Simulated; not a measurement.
Results of a calculation; reference values are marked as such.
Cd4+, configuration [Ar] 3d10 4s1 4p6 4d9 (not the ground configuration). Level of theory: Dirac Kohn-Sham, XLYP, spin-unpolarised, spherical densities, finite nucleus; open shells fill j = l - 1/2 first; Fermi nuclear charge, rms radius 4.6087 fm (a radial shooting solver on a logarithmic mesh with Libxc functionals).

Normalised radial functions P(r) = r R(r) (large component), r in bohr:

| r | 3d3/2 | 3d5/2 | 4p3/2 |
|---|---|---|---|
| 0.002114 | 0.0001 | 0.0000 | 0.0025 |
| 0.002442 | 0.0001 | 0.0000 | 0.0033 |
| 0.002797 | 0.0001 | 0.0001 | 0.0043 |
| 0.00323 | 0.0002 | 0.0001 | 0.0057 |
| 0.003731 | 0.0002 | 0.0002 | 0.0074 |
| 0.004274 | 0.0003 | 0.0002 | 0.0096 |
| 0.004936 | 0.0005 | 0.0004 | 0.0126 |
| 0.005656 | 0.0007 | 0.0005 | 0.0161 |
| 0.006531 | 0.0010 | 0.0008 | 0.0210 |
| 0.007543 | 0.0015 | 0.0012 | 0.0272 |
| 0.008642 | 0.0022 | 0.0018 | 0.0346 |
| 0.009981 | 0.0032 | 0.0027 | 0.0444 |
| 0.01153 | 0.0048 | 0.0040 | 0.0568 |
| 0.01321 | 0.0068 | 0.0059 | 0.0713 |
| 0.01525 | 0.0100 | 0.0088 | 0.0901 |
| 0.01747 | 0.0143 | 0.0127 | 0.1115 |
| 0.02018 | 0.0209 | 0.0188 | 0.1385 |
| 0.0233 | 0.0302 | 0.0275 | 0.1702 |
| 0.0267 | 0.0426 | 0.0391 | 0.2045 |
| 0.03083 | 0.0610 | 0.0565 | 0.2447 |
| 0.03533 | 0.0849 | 0.0793 | 0.2855 |
| 0.0408 | 0.1195 | 0.1124 | 0.3293 |
| 0.04712 | 0.1663 | 0.1575 | 0.3705 |
| 0.05398 | 0.2247 | 0.2141 | 0.4027 |
| 0.06234 | 0.3049 | 0.2921 | 0.4236 |
| 0.072 | 0.4071 | 0.3920 | 0.4238 |
| 0.08249 | 0.5262 | 0.5089 | 0.3978 |
| 0.09526 | 0.6770 | 0.6575 | 0.3358 |
| 0.1091 | 0.8410 | 0.8199 | 0.2405 |
| 0.126 | 1.0324 | 1.0103 | 0.1008 |
| 0.1456 | 1.2319 | 1.2099 | -0.0717 |
| 0.1668 | 1.4143 | 1.3935 | -0.2504 |
| 0.1926 | 1.5825 | 1.5647 | -0.4327 |
| 0.2224 | 1.7044 | 1.6908 | -0.5764 |
| 0.2548 | 1.7584 | 1.7500 | -0.6457 |
| 0.2943 | 1.7369 | 1.7345 | -0.6208 |
| 0.3372 | 1.6380 | 1.6413 | -0.4902 |
| 0.3894 | 1.4574 | 1.4658 | -0.2427 |
| 0.4497 | 1.2185 | 1.2304 | 0.0892 |
| 0.5152 | 0.9658 | 0.9791 | 0.4353 |
| 0.595 | 0.7010 | 0.7139 | 0.7773 |
| 0.6817 | 0.4793 | 0.4904 | 1.0247 |
| 0.7873 | 0.2924 | 0.3008 | 1.1650 |
| 0.9093 | 0.1603 | 0.1660 | 1.1655 |
| 1.042 | 0.0814 | 0.0848 | 1.0540 |
| 1.203 | 0.0349 | 0.0367 | 0.8582 |
| 1.389 | 0.0129 | 0.0137 | 0.6322 |
| 1.592 | 0.0043 | 0.0046 | 0.4310 |
| 1.838 | 0.0011 | 0.0012 | 0.2582 |
| 2.106 | 0.0003 | 0.0003 | 0.1426 |
| 2.432 | 0.0000 | 0.0000 | 0.0669 |
| 2.809 | 0.0000 | 0.0000 | 0.0270 |
| 3.218 | 0.0000 | 0.0000 | 0.0098 |
| 3.717 | 0.0000 | 0.0000 | 0.0027 |
| 4.293 | 0.0000 | 0.0000 | 0.0006 |
| 4.918 | 0.0000 | 0.0000 | 0.0001 |
| 5.68 | 0.0000 | 0.0000 | 0.0000 |
| 6.507 | 0.0000 | 0.0000 | 0.0000 |
| 7.515 | 0.0000 | 0.0000 | 0.0000 |

3d3/2: eigenvalue -456.05 eV, 0 radial nodes, <r> = 0.332 bohr, 90 % of the charge inside 0.526 bohr. 3d5/2: eigenvalue -449.05 eV, 0 radial nodes, <r> = 0.336 bohr, 90 % of the charge inside 0.531 bohr. 4p3/2: eigenvalue -119.67 eV, 2 radial nodes at r = 0.137, 0.434 bohr, <r> = 0.947 bohr, 90 % of the charge inside 1.39 bohr.

Cost: the run behind this took 0.12 s of wall time on one thread of Arm Neoverse V2. The host was shared with other jobs.
